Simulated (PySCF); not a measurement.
## `O=CO[C@@H]1[C@@H](O)[C@H]1F`, C4H5FO3

Geometry:
```
atom   x (Å)   y (Å)   z (Å)
  O1   0.649  -2.383  -1.480
  C2   1.464  -1.551  -1.220
  O3   1.275  -0.444  -0.511
  C4  -0.021  -0.206  -0.013
  C5  -0.525   1.220   0.024
  O6  -1.833   1.526  -0.268
  C7  -0.134   0.524   1.299
  F8  -1.142   0.125   2.125
  H9   2.519  -1.579  -1.535
 H10  -0.721  -1.010  -0.216
 H11   0.142   1.990  -0.344
 H12  -2.423   0.978   0.265
 H13   0.746   0.811   1.857
```

Level of theory: TDDFT BHandHLYP/def2-SVPD circular dichroism and optical rotation, one conformer, gas phase (PySCF 2.14.0). Geometry: GFN2-xTB.

The molecule is flexible and this is one conformer; a measurement averages over conformers. States above about 9.2 eV (minus the energy of the highest occupied orbital) lie near or above the ionisation threshold and depend on the basis.

Stereocentres: C4 R, C5 R, C7 R.

(1) Give the optical rotatory dispersion at 633, 589.3, 546, 436, 405, 365, 355 nm.

Answers

(1) [α] in deg dm⁻¹ (g/mL)⁻¹:
| λ (nm) | origin-invariant length gauge | modified velocity gauge | length gauge (centre of mass) | isotropic polarisability (au) |
| --- | --- | --- | --- | --- |
| 633 | -1.5 | -3.8 | -0.8 | 57.6 |
| 589.3 | -2.0 | -4.7 | -1.2 | 57.8 |
| 546 | -2.7 | -5.9 | -1.8 | 58.0 |
| 436 | -7.0 | -12.6 | -5.6 | 58.8 |
| 405 | -9.8 | -16.6 | -8.2 | 59.2 |
| 365 | -16.1 | -24.9 | -13.9 | 59.8 |
| 355 | -18.4 | -27.9 | -16.1 | 60.0 |

The first excitation lies at 6.20 eV (200 nm) with R = -0.3 × 10⁻⁴⁰ esu² cm² (velocity form).

Timing: the PySCF run behind this (13 atoms in its input) needed 72 s (wall time) on one thread of Arm Neoverse V1, with a peak memory of 0.87 GiB. The host was shared with other jobs.
